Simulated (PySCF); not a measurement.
## NMR parameters of trans-Ti(NHMe2)2F4

trans-Ti(NHMe2)2F4, C4H14F4N2Ti.

Bonds: Ti1-N2, Ti1-N12, Ti1-F22, Ti1-F23, Ti1-F24, Ti1-F25, N2-C3, N2-C4, N12-C13, N12-C14. N2 carries H5; C3 carries H6, H7, H8; C4 carries H9, H10, H11; N12 carries H15; C13 carries H16, H17, H18; C14 carries H19, H20, H21.

GIAO calculations in PySCF 2.14 on the PBE0-D3(BJ)/def2-SVP structure: isolated species, non-relativistic, equivalent atoms averaged; basis pcSseg-1 (pcSseg-2 on Ti).

Problem. Give the isotropic shieldings (ppm) with B3LYP, PBE, PBE0.

Solution. 
| atoms | environment | B3LYP | PBE | PBE0 |
| --- | --- | --- | --- | --- |
| Ti1 | Ti bonded to 4 F, 2 N | -18 | -149 | 38 |
| F22/F23/F24/F25 | fluorine bonded to Ti | -59.2 | -85.3 | -44.9 |
| N2/N12 | nitrogen bonded to 2 C, Ti, H | 191.3 | 190.8 | 200.4 |
| C3/C4/C13/C14 | carbon bonded to N, 3 H | 139.3 | 139.5 | 145.3 |
| H6/H7/H8/H9/H10/H11/H16/H17/H18/H19/H20/H21 | hydrogen on a carbon bonded to N | 28.76 | 28.57 | 28.66 |
| H5/H15 | hydrogen on a nitrogen bonded to 2 C, Ti | 28.87 | 28.65 | 28.79 |
| HOMO–LUMO gap (eV) | – | 6.09 | 4.21 | 6.63 |

Problem. And the chemical shifts, against references computed in the same way?

Solution. 
```tsv
atoms	nucleus, reference	B3LYP	PBE	PBE0
Ti1	$^{49}$Ti, TiCl4	-983	-838	-978
F22/F23/F24/F25	$^{19}$F, CFCl3	231.1	230.1	222.1
N2/N12	$^{15}$N, NH3	72.2	74.2	65.2
C3/C4/C13/C14	$^{13}$C, TMS	40.0	40.5	39.1
H6/H7/H8/H9/H10/H11/H16/H17/H18/H19/H20/H21	$^{1}$H, TMS	2.62	2.62	2.60
H5/H15	$^{1}$H, TMS	2.51	2.54	2.47
```

Problem. Which part of the shielding of Ti1 depends on the functional?

Solution. Diamagnetic: B3LYP 1612, PBE 1615, PBE0 1612 ppm; paramagnetic: B3LYP -1631, PBE -1763, PBE0 -1574 ppm. The diamagnetic part, set mainly by inner electrons, hardly moves; the paramagnetic part goes with low-lying magnetically allowed excitations and carries the spread.

Unscaled 19F shifts against computed CFCl3 carry errors that often reach 10 to 50 ppm. Experimental scales use liquid or dissolved standards, which lie at an offset from isolated NH3 (liquid NH3: subtract about 20 ppm).

Wall times with 25 atoms in the input: B3LYP/pcSseg-1 Ti:pcSseg-2 NMR shielding, 39 s; PBE0/pcSseg-1 Ti:pcSseg-2 NMR shielding, 50 s; PBE/pcSseg-1 Ti:pcSseg-2 NMR shielding, 51 s. They ran on 2 threads of AMD EPYC 9R45. The times give a sense of scale, and aren't a controlled comparison. The hosts were shared with other jobs, which can slow a run.
